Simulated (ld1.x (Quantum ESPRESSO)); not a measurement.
**At (Z = 85) ultrasoft: all-electron and pseudo phase curves**

- Element: astatine
- Generator: ld1.x (Quantum ESPRESSO) 7.5
- Type: ultrasoft
- Functional: PBE
- Relativity: scalar-relativistic
- Frozen core: [Kr] 4d10 4f14
- Valence charge: 25
- Reference configuration: 5s2 5p6 5d10 6s2 6p4.5 (charge +0.5)
- Partial waves: 5s (bound): rcut 1.00, rcutus 1.10 bohr; 6s (bound): rcut 1.00, rcutus 1.10 bohr; 5p (bound): rcut 1.35, rcutus 1.70 bohr; 6p (bound): rcut 1.35, rcutus 1.70 bohr; 5d (bound): rcut 1.65, rcutus 1.80 bohr; 5d channel at -0.95 Ry: rcut 1.65, rcutus 1.80 bohr
- Local potential: all-electron potential smoothed inside 1.55 bohr (lloc = -2)
- Core correction: Bessel-smoothed model core, default radius (core density twice the valence density)
- Augmentation charge: PSQ, inside the norm-conserving radii

The phase is arctan(r·u′/u) with u = r·R(r), unwrapped; energies in Ry, scanned from -16 to 5 Ry. A pole is an energy at which the radial function vanishes at the test radius. The pseudo phase is shifted by a multiple of π to meet the all-electron one at the reference energy, and phase errors are pseudo minus all-electron; the curves can meet again beyond the range given. Levels narrower than the energy grid can be missing from the lists of poles.

| channel | radius (bohr) | reference energy (Ry) | poles, all-electron | poles, pseudo | unbroken range about the reference energy with phases within 0.05 rad | phase error 1 Ry above the reference energy (rad) |
| --- | --- | --- | --- | --- | --- | --- |
| s | 1.94 | -1.73 | -14.00, 2.24 | -14.00, 2.22 | the whole range | -0.000 |
| p | 1.94 | -0.77 | -8.80 | -8.80 | the whole range | +0.003 |
| d | 1.94 | -3.23 | -2.71 | -2.71 | below 2.8 | +0.000 |

Phases in the s channel:

```json
{"E (Ry)": "-16.00", "all-electron": "1.424", "pseudo": "1.424"}
{"E (Ry)": "-15.04", "all-electron": "1.415", "pseudo": "1.415"}
{"E (Ry)": "-14.08", "all-electron": "1.139", "pseudo": "1.143"}
{"E (Ry)": "-13.12", "all-electron": "-1.725", "pseudo": "-1.725"}
{"E (Ry)": "-12.16", "all-electron": "-1.738", "pseudo": "-1.738"}
{"E (Ry)": "-11.20", "all-electron": "-1.749", "pseudo": "-1.749"}
{"E (Ry)": "-10.24", "all-electron": "-1.762", "pseudo": "-1.762"}
{"E (Ry)": "-9.28", "all-electron": "-1.777", "pseudo": "-1.777"}
{"E (Ry)": "-8.32", "all-electron": "-1.796", "pseudo": "-1.796"}
{"E (Ry)": "-7.36", "all-electron": "-1.821", "pseudo": "-1.821"}
{"E (Ry)": "-6.40", "all-electron": "-1.855", "pseudo": "-1.855"}
{"E (Ry)": "-5.44", "all-electron": "-1.907", "pseudo": "-1.907"}
{"E (Ry)": "-4.48", "all-electron": "-1.996", "pseudo": "-1.996"}
{"E (Ry)": "-3.52", "all-electron": "-2.182", "pseudo": "-2.182"}
{"E (Ry)": "-2.56", "all-electron": "-2.722", "pseudo": "-2.722"}
{"E (Ry)": "-1.60", "all-electron": "-3.865", "pseudo": "-3.865"}
{"E (Ry)": "-0.64", "all-electron": "-4.380", "pseudo": "-4.380"}
{"E (Ry)": "0.32", "all-electron": "-4.562", "pseudo": "-4.562"}
{"E (Ry)": "1.28", "all-electron": "-4.654", "pseudo": "-4.654"}
{"E (Ry)": "2.24", "all-electron": "-4.712", "pseudo": "-4.713"}
{"E (Ry)": "3.20", "all-electron": "-4.757", "pseudo": "-4.759"}
{"E (Ry)": "4.16", "all-electron": "-4.797", "pseudo": "-4.799"}
```

Run time: the calculation behind this took 3.8 s of wall time on one thread (processor not recorded).
